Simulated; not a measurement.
Computed with an electronic-structure code on PBE0-D4/def2-TZVP structures; ΔE is electronic, products minus reactants. CBS: MP2 limit from def2 TZ/QZ plus the TZ coupled-cluster correction, frozen cores. Functionals use def2-TZVPP. B3LYP here is the variant with VWN-RPA as its local correlation; programs differ in this. HSE06 is defined as in plane-wave codes. Each species was taken in one conformer, which may not be the lowest.

Reaction (formal exchange of groups at the Si–O bond): `C=C[SiH2]O[SiH3]` + `[BH2][AlH][CH3]` → `[BH2][AlH][CH2][SiH3]` + `C=C[SiH2]O`

```tsv
level	ΔE (kJ/mol)	difference from CCSD(T)/CBS
revPBE-D4	80.8	-13.3
BLYP-D4	96.6	2.5
r2SCAN-D4	91.6	-2.5
B97M-V	95.9	1.8
PBE0-D4	85.2	-8.9
B3LYP-D4	99.5	5.4
r2SCANh-D4	92.3	-1.8
r2SCAN0-D4	93.3	-0.8
HSE06-D4	85.0	-9.1
BHLYP-D4	106.3	12.2
CAM-B3LYP-D4	102.6	8.5
ωB97M-V	92.8	-1.3
B2PLYP	98.5	4.4
PBE-QIDH	90.0	-4.1
PBE	80.0	-14.1
BLYP	95.8	1.7
r2SCAN	91.3	-2.8
PBE0	84.6	-9.5
B3LYP	98.8	4.7
r2SCANh	91.9	-2.2
r2SCAN0	92.9	-1.2
HSE06	84.3	-9.8
BHLYP	105.8	11.7
CAM-B3LYP	101.8	7.7
LC-ωPBE	88.4	-5.7
RPA@PBE/def2-TZVPP	93.2	-0.9
HF/def2-SVP	107.3	13.2
CCSD/def2-SVP	91.7	-2.4
CCSD(T)/def2-SVP	89.1	-5.0
HF/def2-TZVPP	115.7	21.6
MP2/def2-TZVPP	93.7	-0.4
SCS-MP2/def2-TZVPP	98.7	4.6
CCSD/def2-TZVPP	96.6	2.5
CCSD(T)/def2-TZVPP	93.1	-1.0
HF/def2-QZVPP	117.9	23.8
MP2/def2-QZVPP	95.0	0.9
SCS-MP2/def2-QZVPP	99.9	5.8
HF/CBS(def2)	118.2	24.1
MP2/CBS(def2)	94.6	0.5
CCSD/CBS(def2)	97.5	3.4
CCSD(T)/CBS	94.1	0
```

Largest T1 diagnostic among the species: 0.011.

Leaving LDA and LC-ωPBE aside and taking each functional with its dispersion term where it has one, the values, not all of them listed here, spread over 25.7 kJ/mol, from PBE-D4 to BHLYP-D4. At CCSD(T), def2-SVP lies −5.0 kJ/mol from the extrapolated value and def2-TZVPP −1.0 kJ/mol.

CCSD(T)/CBS has its own doubt, a few kJ/mol and more with outer-core shells, so smaller differences from it don't rank the levels.

Wall-clock times of runs on species here (9 to 13 atoms): revPBE-D4/def2-TZVPP single point (4 runs), 1.8 to 4.1 s each; PBE0-D4/def2-TZVPP single point (4 runs), 2.5 to 5.5 s each; CCSD(T)/def2-SVP single point (4 runs), 1.4 to 7 s each; r2SCAN0-D4/def2-TZVPP single point (4 runs), 4.4 to 9.5 s each; wB97M-V/def2-TZVPP single point (4 runs), 10 to 23 s each; PBE0-D4/def2-TZVP vibrational analysis (4 runs), 76 s to 4 min each. They ran on 2 to 4 threads of Arm Neoverse V1 or Arm Neoverse V2 (where recorded). Some hosts were shared, and the program was a development build.
